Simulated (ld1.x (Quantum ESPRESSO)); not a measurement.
## Configuration tests for chromium (Cr) (TM)

| Item | Value |
| --- | --- |
| Element | chromium |
| Generator | ld1.x (Quantum ESPRESSO) 7.5 |
| Type | norm-conserving Troullier–Martins (Kleinman–Bylander form) |
| Functional | LDA (PZ) |
| Relativity | scalar-relativistic |
| Frozen core | [Ne] |
| Valence charge | 14 |
| Reference configuration | 3s2 3p6 3d5 4s0 4p1 |
| Partial waves | 3s (bound): rc 0.95 bohr; 3p (bound): rc 1.25 bohr; 3d (bound): rc 1.60 bohr |
| Local potential | all-electron potential smoothed inside 1.20 bohr (lloc = -1) |
| Core correction | a·sin(br)/r model core, default radius (core density twice the valence density) |

Occupied shells without a wave of their own: 4p. They enter only through the test configuration that unscreens the potential, and ld1.x also counts them in the model core charge.

Energies are relative to the spin-unpolarised reference configuration 3s2 3p6 3d5 4s0 4p1; without spin polarisation the order of configurations can differ from experiment. Spin-polarised rows fill each open shell by Hund’s rule, majority spin first.

ld1.x takes every shell without a wave as core, so the model core holds the 4p electrons as well and exchange and correlation see them twice. This cancels in the reference configuration, but the file is broken for other ones, and its errors say nothing about a proper core correction.

```json
{"valence configuration": "3s2 3p6 3d5 4s1 4p0", "charge": "0", "ΔE all-electron (eV)": "-3.204", "error AE − PS (meV)": "-16"}
{"valence configuration": "3s2 3p6 3d5 4s0 4p0", "charge": "+1", "ΔE all-electron (eV)": "3.937", "error AE − PS (meV)": "-166"}
{"valence configuration": "3s2 3p6 3d4 4s0 4p0", "charge": "+2", "ΔE all-electron (eV)": "20.280", "error AE − PS (meV)": "-323"}
{"valence configuration": "3s2 3p6 3d4 4s1 4p1", "charge": "0", "ΔE all-electron (eV)": "0.409", "error AE − PS (meV)": "-2.6"}
{"valence configuration": "3s2 3p6 3d2 4s0 4p0", "charge": "+4", "ΔE all-electron (eV)": "99.935", "error AE − PS (meV)": "-220"}
{"valence configuration": "3s2 3p6 3d5 4s0.5 4p0", "charge": "+0.5", "ΔE all-electron (eV)": "-0.385", "error AE − PS (meV)": "-58"}
{"valence configuration": "3s1 3p6 3d5 4s1 4p0", "charge": "+1", "ΔE all-electron (eV)": "76.669", "error AE − PS (meV)": "-159"}
{"valence configuration": "3s2 3p6 3d5 4s0 4p1 (spin-polarised)", "charge": "0", "ΔE all-electron (eV)": "-4.724", "error AE − PS (meV)": "+73"}
{"valence configuration": "3s2 3p6 3d5 4s1 4p0 (spin-polarised)", "charge": "0", "ΔE all-electron (eV)": "-8.120", "error AE − PS (meV)": "+34"}
```

Levels in the configuration 3s2 3p6 3d4 4s0 4p0:

```json
{"level": "3s", "all-electron (eV)": "-94.785", "pseudo (eV)": "-94.938"}
{"level": "3p", "all-electron (eV)": "-66.439", "pseudo (eV)": "-66.590"}
{"level": "3d", "all-electron (eV)": "-23.142", "pseudo (eV)": "-23.275"}
```

The run behind this took 1.4 s of wall time on one thread (processor not recorded).
